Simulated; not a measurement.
The gradient vanishes at this geometry of isotetrasilane (point group Cs).

```xyz
14

Si    -1.6908     1.4176     0.0992
Si     0.0048     0.0283    -0.7082
Si     2.0738     0.7534     0.0980
Si    -0.3832    -2.1725     0.0134
H     -1.6924     1.3612     1.5861
H     -1.4775     2.8279    -0.3239
H     -3.0193     0.9643    -0.3938
H      0.0117     0.0709    -2.1994
H      2.0565     0.7004     1.5849
H      2.3561     2.1513    -0.3257
H      3.1668    -0.1275    -0.3950
H     -0.5403    -3.0859    -1.1496
H      0.7538    -2.6527     0.8445
H     -1.6201    -2.2366     0.8382
```
Charge 0, spin multiplicity 1.

### Question
A frequency calculation with PBE0-D3(BJ)/def2-TZVP, restricted follows. What does it show?

### Answer
First-order saddle, 86i cm⁻¹. Vibrational wavenumbers (cm⁻¹): 86i, 83, 84, 94, 103, 107, 352, 417, 442, 450, 453, 474 (the lowest ones). The lowest imaginary mode moves mainly H12, H13, H14. Stepping along it and relaxing lowers the energy by 0.80 kcal/mol: the bonds are kept (that point against this one: another conformation, H–Si–Si–Si torsions 59/60° against 0/1/59/60°), and the point group is then C3v (minimum). The finite-difference Hessian keeps the D3 coordination weights fixed.
